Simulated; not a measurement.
Compare A (`CC[SiH]1CO1`) with its isomer B (`C[Si]1(C)CO1`).

Isolated molecules relaxed with PBE0-D4/def2-TZVP; ΔE leaves out vibrations. CBS: MP2 limit from def2 TZ/QZ plus the TZ coupled-cluster correction, frozen cores. DFT in def2-TZVPP. One conformer a species, not always the lowest.

(1) Which isomer does CCSD(T)/CBS put lower? Give the gap. (Best estimate.)

(2) Give E(B) − E(A) in kcal/mol with PBE0-D4, MP2/def2-TZVPP, CCSD/def2-TZVPP, ωB97M-V, BLYP-D4, r2SCAN-D4, CCSD(T)/def2-SVP. (Estimate.)

(3) Does the order hold for the free energy at 298.15 K (harmonic terms from PBE0-D4)? (Best estimate.)

Largest T1 diagnostic: 0.012.

## Answers

(1) The program gave: B, by 15.0 kcal/mol.

(2) Computed: PBE0-D4 -15.2, MP2/def2-TZVPP -15.4, CCSD/def2-TZVPP -14.7, ωB97M-V -15.6, BLYP-D4 -14.8, r2SCAN-D4 -16.1, CCSD(T)/def2-SVP -11.2. None reverses the order clearly.

(3) Computed: Yes: G(B) − G(A) = -15.2 kcal/mol, for one conformer each. Modes under 60 cm⁻¹, often nearly free rotors, make the harmonic entropy too high.

Leaving LDA and LC-ωPBE aside and taking each functional with its dispersion term where it has one, the values, not all of them listed here, spread over 1.6 kcal/mol, from B97M-V to revPBE-D4. At CCSD(T), def2-SVP lies +3.8 kcal/mol from the extrapolated value and def2-TZVPP +0.2 kcal/mol.

Wall-clock times of runs on species here (13 atoms): BLYP-D4/def2-TZVPP single point (2 runs), 2.2 to 3.6 s each; PBE0-D4/def2-TZVPP single point (2 runs), 3.2 to 5.5 s each; B97M-V/def2-TZVPP single point (2 runs), 9.5 to 16 s each; CCSD(T)/def2-TZVPP single point (2 runs), 3.6 to 5.8 min each. They ran on 4 threads of Arm Neoverse N1 or Arm Neoverse V1. The hosts were shared with other jobs. The program was a development build.
